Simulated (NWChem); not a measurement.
All runs are NWChem calculations. System: C₂H₂Cl₂, charge 1, spin multiplicity 2, at the geometry of a parent with another charge or spin, in a state set for the comparison that need not be this species' ground state. Its SCF solution wasn't tested for a lower state. Level: ROCCSD(T)/6-31G* (spherical d), 12 core orbitals frozen.

The NWChem input:

```
start mol
memory heap 100 mb stack 700 mb global 1900 mb
charge 1
geometry units angstroms nocenter noautoz
  Cl    -2.135208    -0.353592     0.000000
  C     -0.561707     0.370088     0.000000
  C      0.561707    -0.370088     0.000000
  Cl     2.135208     0.353592     0.000000
  H     -0.555349     1.470495     0.000000
  H      0.555349    -1.470495     0.000000
  symmetry group C2h
end
basis spherical
  * library 6-31g*
end
scf
  rohf
  nopen 1
  maxiter 100
  thresh 1e-7
  semidirect memsize 60000000 filesize 0
  # guess.movecs holds the orbitals of an unrestricted PBE0 run
  vectors input guess.movecs output mol.movecs
end
tce
  freeze core 12
  ccsd(t)
  2eorb
  2emet 13
  thresh 1e-6
  maxiter 100
  tilesize 24
end
task tce energy
```

Part of the output:

```
             Northwest Computational Chemistry Package (NWChem) 7.3.0
             --------------------------------------------------------

                                NWChem Input Module
                                -------------------

 Scaling coordinates for geometry "geometry" by  1.889725989
 (inverse scale =  0.529177249)

 Turning off AUTOSYM since
 SYMMETRY directive was detected!

                             Geometry "geometry" -> ""
                             -------------------------

 Output coordinates in angstroms (scale by  1.889725989 to convert to a.u.)

  No.       Tag          Charge          X              Y              Z
 ---- ---------------- ---------- -------------- -------------- --------------
    1 Cl                  17.0000    -2.13520800    -0.35359200     0.00000000
    2 C                    6.0000    -0.56170700     0.37008800     0.00000000
    3 C                    6.0000     0.56170700    -0.37008800     0.00000000
    4 Cl                  17.0000     2.13520800     0.35359200     0.00000000
    5 H                    1.0000    -0.55534900     1.47049500     0.00000000
    6 H                    1.0000     0.55534900    -1.47049500     0.00000000

 Effective nuclear repulsion energy (a.u.)     174.3689148780

            Nuclear Dipole moment (a.u.)
            ----------------------------
        X                 Y               Z
 ---------------- ---------------- ----------------
     0.0000000000     0.0000000000     0.0000000000

      Symmetry information
      --------------------

 Group name             C2h
 Group number             21
 Group order               4
 No. of unique centers     3

      Symmetry unique atoms

     1    2    5


 Summary of "ao basis" -> "" (spherical)
 ------------------------------------------------------------------------------
       Tag                 Description            Shells   Functions and Types
 ---------------- ------------------------------  ------  ---------------------
 *                           6-31g*                   on all atoms

 Summary of "ao basis" -> "ao basis" (spherical)
 ------------------------------------------------------------------------------
       Tag                 Description            Shells   Functions and Types
 ---------------- ------------------------------  ------  ---------------------
 Cl                          6-31g*                  8       18   4s3p1d
 C                           6-31g*                  6       14   3s2p1d
 H                           6-31g*                  2        2   2s

                                 NWChem SCF Module
                                 -----------------

  ao basis        = "ao basis"
  functions       =    68
  atoms           =     6
  closed shells   =    23
  open shells     =     1
  charge          =   1.00
  wavefunction    = ROHF
  use symmetry    = T
  symmetry adapt  = T

 Summary of "ao basis" -> "ao basis" (spherical)
 ------------------------------------------------------------------------------
       Tag                 Description            Shells   Functions and Types
 ---------------- ------------------------------  ------  ---------------------
 Cl                          6-31g*                  8       18   4s3p1d
 C                           6-31g*                  6       14   3s2p1d
 H                           6-31g*                  2        2   2s

      Symmetry analysis of basis
      --------------------------

        ag         25
        au          9
        bg          9
        bu         25

 Forming initial guess at       0.0s

      Symmetry analysis of molecular orbitals - initial
      -------------------------------------------------

  Numbering of irreducible representations:

     1 ag          2 au          3 bg          4 bu

  Orbital symmetries:

     1 ag          2 bu          3 ag          4 bu          5 ag
     6 bu          7 ag          8 bu          9 au         10 bg
    11 bu         12 ag         13 ag         14 bu         15 ag
    16 bu         17 bu         18 ag         19 au         20 ag
    21 bg         22 bu         23 ag         24 au         25 bg
    26 bu         27 ag         28 bu         29 ag         30 bu
    31 ag         32 bu         33 bu         34 ag

 Starting SCF solution at       0.0s

 ----------------------------------------------
         Quadratically convergent ROHF

 Convergence threshold     :          1.000E-07
 Maximum no. of iterations :          100
 Final Fock-matrix accuracy:          1.000E-09
 ----------------------------------------------

              iter       energy          gnorm     gmax       time
             ----- ------------------- --------- --------- --------
                 1     -995.4553002482  6.82D-01  1.55D-01      0.4
                 2     -995.4807314375  2.64D-01  7.94D-02      0.4
                 3     -995.4928503213  3.27D-02  1.63D-02      0.4
                 4     -995.4929916846  9.81D-04  6.71D-04      0.5
                 5     -995.4929925283  2.78D-06  8.55D-07      0.6
                 6     -995.4929925283  2.60D-09  7.67D-10      0.6

       Final ROHF results
       ------------------

         Total SCF energy =   -995.492992528279
      One-electron energy =  -1708.212672196088
      Two-electron energy =    538.350764789826
 Nuclear repulsion energy =    174.368914877983

        Time for solution =      0.6s

       Symmetry analysis of molecular orbitals - final
       -----------------------------------------------

  Numbering of irreducible representations:

     1 ag          2 au          3 bg          4 bu
[...]
  ----- ------------  ---------------      ----- ------------  ---------------
     8      0.505092  1 Cl py                54      0.505092  4 Cl py
    12      0.237561  1 Cl py                58      0.237561  4 Cl py
     4     -0.191554  1 Cl py                50     -0.191554  4 Cl py
     7     -0.165006  1 Cl px                53     -0.165006  4 Cl px
    24     -0.156661  2 C  s                 38      0.156661  3 C  s

 Vector   23  Occ=2.000000D+00  E=-6.963686D-01  Symmetry=ag
              MO Center=  1.1D-12,  1.6D-13, -1.4D-17, r^2= 5.5D+00
   Bfn.  Coefficient  Atom+Function         Bfn.  Coefficient  Atom+Function
  ----- ------------  ---------------      ----- ------------  ---------------
     8      0.462729  1 Cl py                54     -0.462729  4 Cl py
     7     -0.238649  1 Cl px                53      0.238649  4 Cl px
    12      0.226146  1 Cl py                58     -0.226146  4 Cl py
     4     -0.175338  1 Cl py                50      0.175338  4 Cl py

 Vector   24  Occ=1.000000D+00  E=-4.783668D-01  Symmetry=au
              MO Center= -7.3D-15, -3.0D-15, -9.5D-17, r^2= 2.5D+00
   Bfn.  Coefficient  Atom+Function         Bfn.  Coefficient  Atom+Function
  ----- ------------  ---------------      ----- ------------  ---------------
    23      0.385416  2 C  pz                37      0.385416  3 C  pz
     9     -0.283804  1 Cl pz                55     -0.283804  4 Cl pz
    27      0.260872  2 C  pz                41      0.260872  3 C  pz
    13     -0.185566  1 Cl pz                59     -0.185566  4 Cl pz

 Vector   25  Occ=0.000000D+00  E=-1.097185D-01  Symmetry=bg
              MO Center=  2.0D-14,  1.1D-14, -2.2D-15, r^2= 2.5D+00
   Bfn.  Coefficient  Atom+Function         Bfn.  Coefficient  Atom+Function
  ----- ------------  ---------------      ----- ------------  ---------------
    27      0.695297  2 C  pz                41     -0.695297  3 C  pz
    23      0.391262  2 C  pz                37     -0.391262  3 C  pz
    13     -0.211319  1 Cl pz                59      0.211319  4 Cl pz
     9     -0.160683  1 Cl pz                55      0.160683  4 Cl pz

 Vector   26  Occ=0.000000D+00  E=-6.415841D-02  Symmetry=bu
              MO Center= -2.9D-15, -2.0D-16,  1.4D-15, r^2= 5.3D+00
   Bfn.  Coefficient  Atom+Function         Bfn.  Coefficient  Atom+Function
  ----- ------------  ---------------      ----- ------------  ---------------
    11      0.660402  1 Cl px                57      0.660402  4 Cl px
    24     -0.603769  2 C  s                 38      0.603769  3 C  s
    10      0.511432  1 Cl s                 56     -0.511432  4 Cl s
    25      0.440680  2 C  px                39      0.440680  3 C  px
     7      0.352372  1 Cl px                53      0.352372  4 Cl px

 Vector   27  Occ=0.000000D+00  E=-1.828288D-02  Symmetry=ag
              MO Center= -2.4D-14, -8.8D-14,  5.4D-20, r^2= 5.4D+00
   Bfn.  Coefficient  Atom+Function         Bfn.  Coefficient  Atom+Function
  ----- ------------  ---------------      ----- ------------  ---------------
    24      1.209587  2 C  s                 38      1.209587  3 C  s
    66     -0.658106  5 H  s                 68     -0.658106  6 H  s
    10     -0.636118  1 Cl s                 56     -0.636118  4 Cl s
    11     -0.608373  1 Cl px                57      0.608373  4 Cl px
    25     -0.604630  2 C  px                39      0.604630  3 C  px

 center of mass
 --------------
 x =   0.00000000 y =   0.00000000 z =   0.00000000

 moments of inertia (a.u.)
 ------------------
          58.529161959238        -164.866168661341           0.000000000000
        -164.866168661341        1167.909074148010           0.000000000000
           0.000000000000           0.000000000000        1226.438236107248

  Mulliken analysis of the total density
  --------------------------------------

    Atom       Charge   Shell Charges
 -----------   ------   -------------------------------------------------------
    1 Cl  17    16.73   2.00  2.00  5.98  1.41  3.50  0.54  1.26  0.04
    2 C    6     6.15   2.00  0.72  1.86  0.63  0.89  0.06
    3 C    6     6.15   2.00  0.72  1.86  0.63  0.89  0.06
    4 Cl  17    16.73   2.00  2.00  5.98  1.41  3.50  0.54  1.26  0.04
    5 H    1     0.63   0.49  0.14
    6 H    1     0.63   0.49  0.14

 Mulliken analysis of the open-shell density
 -------------------------------------------

    Atom       Charge   Shell Charges
 -----------   ------   -------------------------------------------------------
    1 Cl  17     0.11   0.00 -0.00  0.00 -0.00  0.08 -0.00  0.03  0.00
    2 C    6     0.39   0.00  0.00  0.23 -0.00  0.15  0.01
    3 C    6     0.39   0.00  0.00  0.23 -0.00  0.15  0.01
    4 Cl  17     0.11   0.00  0.00  0.00  0.00  0.08 -0.00  0.03  0.00
    5 H    1     0.00   0.00 -0.00
    6 H    1     0.00  -0.00  0.00

       Multipole analysis of the density wrt the origin
       ------------------------------------------------

     L   x y z        total         open         nuclear
     -   - - -        -----         ----         -------
     0   0 0 0      1.000000     -1.000000     48.000000

     1   1 0 0     -0.000000      0.000000      0.000000
     1   0 1 0      0.000000      0.000000      0.000000
     1   0 0 1     -0.000000      0.000000      0.000000

     2   2 0 0    -17.909471     -5.696773    569.273543
     2   1 1 0      0.322381     -0.444369     76.927495
     2   1 0 1      0.000000      0.000000      0.000000
     2   0 2 0    -22.213762     -1.117338     36.493495
     2   0 1 1      0.000000     -0.000000      0.000000
     2   0 0 2    -25.967049     -2.047182      0.000000

                   NWChem Extensible Many-Electron Theory Module
                   ---------------------------------------------


            General Information
            -------------------
      Number of processors :     1
         Wavefunction type : Restricted open-shell Hartree-Fock
          No. of electrons :    47
           Alpha electrons :    24
            Beta electrons :    23
           No. of orbitals :   136
            Alpha orbitals :    68
             Beta orbitals :    68
        Alpha frozen cores :    12
         Beta frozen cores :    12
     Alpha frozen virtuals :     0
      Beta frozen virtuals :     0
         Spin multiplicity : doublet
    Number of AO functions :    68
       Number of AO shells :    32
        Use of symmetry is : on
      Symmetry adaption is : on
         Schwarz screening : 0.10D-09

          Correlation Information
          -----------------------
          Calculation type : Coupled-cluster singles & doubles w/ perturbation
   Perturbative correction : (T)
            Max iterations :      100
        Residual threshold : 0.10D-05
     T(0) DIIS level shift : 0.00D+00
     L(0) DIIS level shift : 0.00D+00
     T(1) DIIS level shift : 0.00D+00
     L(1) DIIS level shift : 0.00D+00
     T(R) DIIS level shift : 0.00D+00
     T(I) DIIS level shift : 0.00D+00
   CC-T/L Amplitude update :  5-th order DIIS
                I/O scheme : Global Array Library
        L-threshold :  0.10D-05
        EOM-threshold :  0.10D-05
 no EOMCCSD initial starts read in
 TCE RESTART OPTIONS
 SLICE:      F
 D4D5:       F
 quantumc:   F
 qrotation:  F
 pwtce:      F
 qducc:      F
 nacto:                         0
 nrotv:                         0
 nrot:                          0

            Memory Information
            ------------------
          Available GA space size is     249027552 doubles
          Available MA space size is     104853796 doubles

 Maximum block size supplied by input
 Maximum block size        24 doubles

 tile_dim =     16

 -------------------------------------------------

 Global array virtual files algorithm will be used

 Parallel file system coherency ......... OK

 4-electron integrals stored in orbital form

 v2    file size   =           628939
 4-index algorithm nr.  13 is used
 imaxsize =       30
 imaxsize ichop =        0


CCSD iterations
 ---------------------------------------------------------
 Iter          Residuum       Correlation     Cpu    Wall
 ---------------------------------------------------------
    1   0.1804604376244  -0.4938246815110     0.4     0.4
    2   0.0467569605760  -0.5202357640574     0.4     0.4
    3   0.0279179019573  -0.5286027621881     0.3     0.3
    4   0.0106742871890  -0.5322354975735     0.3     0.3
    5   0.0134500229656  -0.5322086396871     0.3     0.3
    6   0.0035063688468  -0.5334391586423     0.3     0.3
    7   0.0031903877080  -0.5336373812006     0.3     0.3
    8   0.0012422941902  -0.5337516968141     0.4     0.4
    9   0.0015368112101  -0.5337533343575     0.4     0.4
   10   0.0005779154398  -0.5338531316778     0.5     0.5
   11   0.0001502602923  -0.5339062344262     0.4     0.4
   12   0.0000641480466  -0.5339224241029     0.4     0.4
   13   0.0000416830237  -0.5339277307972     0.3     0.3
   14   0.0000277799524  -0.5339275908984     0.3     0.3
   15   0.0000181896937  -0.5339296027473     0.3     0.3
   16   0.0000057838164  -0.5339298028834     0.3     0.3
   17   0.0000042043484  -0.5339297455312     0.3     0.3
   18   0.0000016989546  -0.5339299230635     0.3     0.3
   19   0.0000020727233  -0.5339297965262     0.3     0.3
   20   0.0000009220628  -0.5339299474300     0.3     0.3
 -----------------------------------------------------------------
 Iterations converged
 CCSD correlation energy / hartree =        -0.533929947430045
 CCSD total energy / hartree       =      -996.026922475708943

 Singles contributions
    24au  (beta ) ---    20au  (beta )        0.2270262832

 Doubles contributions
 CCSD(T)
 Using plain CCSD(T) code
             total no. of tasks         1850
 total no. of tasks / no. procs         1850
                         wl_min            1           1.0
                         wl_max       480000           8.8
        thresh for no. of tasks         1850

 CCSD[T]  correction energy / hartree =        -0.023549341972920
 CCSD[T] correlation energy / hartree =        -0.557479289402965
 CCSD[T] total energy / hartree       =      -996.050471817681910
 CCSD(T)  correction energy / hartree =        -0.020475994068656
 CCSD(T) correlation energy / hartree =        -0.554405941498701
 CCSD(T) total energy / hartree       =      -996.047398469777590

 Task  times  cpu:       15.8s     wall:       15.8s

 Total times  cpu:       15.8s     wall:       15.8s
```
